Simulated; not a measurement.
Consider the redistribution: `CB([SiH3])BS` + `CC[SiH](C)F` → `CCB(C)[SiH3]` + `C[SiH](F)BS`.

Computed with an electronic-structure code on PBE0-D4/def2-TZVP structures; ΔE is electronic, products minus reactants. CCSD(T)/CBS is the MP2 limit (def2-TZVPP, def2-QZVPP) plus CCSD(T) − MP2 in def2-TZVPP, frozen cores. DFT in def2-TZVPP. One conformer a species, not always the lowest.

Is it downhill or uphill in electronic energy at CCSD(T)/CBS, and by how much? (Estimate.)

The calculation gave: Uphill: ΔE = +4.2 kcal/mol.

What do these levels give: PBE-D4, PBE0-D4, ωB97X-V, B2PLYP, HF/def2-QZVPP, CCSD/CBS(def2)? (Estimate.)

The program gave: PBE-D4 4.6, PBE0-D4 4.7, ωB97X-V 4.6, B2PLYP 4.9, HF/def2-QZVPP 5.2, CCSD/CBS(def2) 4.4 kcal/mol.

Largest T1 diagnostic among the species: 0.014.

Wall times of runs on species here: CCSD(T)/def2-TZVPP single point (4 runs), 40 s to 10 min each. They ran on 4 threads of various AMD EPYC, Arm Neoverse and Intel Xeon processors. Shared hosts; development build.
